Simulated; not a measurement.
Reactions of `CCCO[SiH3]`.

Isolated molecules relaxed with PBE0-D4/def2-TZVP; ΔE leaves out vibrations. CBS: MP2 limit from def2 TZ/QZ plus the TZ coupled-cluster correction, frozen cores. This one scheme is used for every species. Functionals use def2-TZVPP. B3LYP here is the variant with VWN-RPA as its local correlation; programs differ in this. def2 core potentials past Kr. For As, I, In outer-core shells are correlated without core-valence functions, which leaves a few kJ/mol of doubt a bond. Scalar relativity is left out up to krypton. One conformer a species, not always the lowest.

| reaction | CCSD(T)/CBS(def2) (kcal/mol) |
| --- | --- |
| `CCCO[SiH3]` + `N1[SiH2]P1` → `[SiH3]N1[SiH2]P1` + `CCCO` | 3.5 |
| `CCCO[SiH3]` + H–F → `F[SiH3]` + `CCCO` | -8.9 |
| `CCCO[SiH3]` + H₂S → `[SiH3]OCCS` + CH₄ | 0.4 |
| `CCCO[SiH3]` + `C#CO` → `C#COCC` + `CO[SiH3]` | ? |
| `CCCO[SiH3]` + `C[SiH](O)O` → `O[SiH](O)[SiH3]` + `CCCOC` | ? |
| `CCCO[SiH3]` + `OBCl` → `[SiH3]OBCl` + `CCCO` | 0.9 |
| `CCCO[SiH3]` + `N1[SiH2][AsH]1` → `C[As]1N[SiH2]1` + `CCO[SiH3]` | -3.8 |
| `CCCO[SiH3]` + HI → `[SiH3]OCI` + `CC` | 1.5 |
| `CCCO[SiH3]` + `O=C[SiH](O)Cl` → `O=C[SiH](Cl)O[SiH3]` + `CCCO` | -3.6 |
| `CCCO[SiH3]` + `[CH3][In]([OH])[Cl]` → `CC[O][In]([CH3])[Cl]` + `CO[SiH3]` | ? |

**Question.** Fill in the missing values. (Best estimate.)

**Answer.** The program gave: `CCCO[SiH3]` + `C#CO` → `C#COCC` + `CO[SiH3]`: +9.6 kcal/mol; `CCCO[SiH3]` + `C[SiH](O)O` → `O[SiH](O)[SiH3]` + `CCCOC`: +45.4 kcal/mol; `CCCO[SiH3]` + `[CH3][In]([OH])[Cl]` → `CC[O][In]([CH3])[Cl]` + `CO[SiH3]`: +12.1 kcal/mol.

Largest T1 diagnostic: 0.015, for `N1[SiH2]P1`.

Wall times of runs on species here (2 to 15 atoms): PBE0-D4/def2-TZVPP single point (27 runs), 0.15 to 5.5 s each on 2 to 4 threads, plus one NVIDIA H100 GPU for one of the runs; PBE0-D4/def2-TZVP vibrational analysis (23 runs), 1.2 s to 4.7 min each on 2 to 4 threads, plus one NVIDIA H100 GPU for one of the runs. They ran on various AMD EPYC, Arm Neoverse and Intel Xeon processors (where recorded). Some hosts and some GPUs were shared with other jobs. The program was a development build.
